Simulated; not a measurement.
All-electron atom: Te III in [Kr] 4d10 5s2 5p1 4f1 (not the ground configuration).

All-electron calculation, scalar-relativistic Kohn-Sham, PBE, spin-polarised, spherical densities, point nucleus; open shells are filled with parallel spins first (spin-orbit coupling, left out, can overturn this in heavy ions). Program: a radial shooting solver on a logarithmic mesh with Libxc functionals.

Energy parts (Ry):
part                        energy
total                 -13585.65580
kinetic                14234.95339
electron-nucleus      -32780.60661
Hartree                 5309.60948
exchange-correlation    -349.61206

Orbitals (lengths in bohr, moments of r in powers of bohr; r(90%) holds 90 % of the orbital's charge):
| orbital | occ. | eigenvalue (Ry) | r(90%) |
|---|---|---|---|
| 1s up | 1 | -2326.482 | 0.0500 |
| 1s down | 1 | -2326.479 | 0.0500 |
| 2s up | 1 | -358.2414 | 0.185 |
| 2s down | 1 | -358.2406 | 0.185 |
| 2p up | 3 | -321.7635 | 0.170 |
| 2p down | 3 | -321.7616 | 0.170 |
| 3s up | 1 | -72.67779 | 0.473 |
| 3s down | 1 | -72.67523 | 0.473 |
| 3p up | 3 | -60.82094 | 0.481 |
| 3p down | 3 | -60.81806 | 0.481 |
| 3d up | 5 | -42.89809 | 0.466 |
| 3d down | 5 | -42.89551 | 0.466 |
| 4s up | 1 | -13.79750 | 1.10 |
| 4s down | 1 | -13.78945 | 1.10 |
| 4p up | 3 | -10.12279 | 1.20 |
| 4p down | 3 | -10.11365 | 1.20 |
| 4d up | 5 | -4.76874 | 1.48 |
| 4d down | 5 | -4.75245 | 1.47 |
| 5s up | 1 | -2.66177 | 2.81 |
| 5s down | 1 | -2.57026 | 2.80 |
| 5p up | 1 | -1.87307 | 3.32 |
| 5p down | 0 | -1.77157 | 3.32 |
| 5d up | 0 | -0.92591 | 4.95 |
| 6s up | 0 | -0.89929 | 6.22 |
| 5d down | 0 | -0.82443 | 4.91 |
| 6p up | 0 | -0.69089 | 7.37 |
| 4f up | 1 | -0.49939 | 6.83 |
| 5f up | 0 | -0.28574 | 12.7 |

The highest occupied level is 4f up at -6.794 eV. The configuration is held as typed, so some empty levels lie below it. Spin moment in Bohr magnetons: 2. The density falls to 0.001 e/bohr^3 at r = 4.36 bohr.

Cost: the calculation behind this needed 0.4 s of wall time on one thread (processor not recorded).
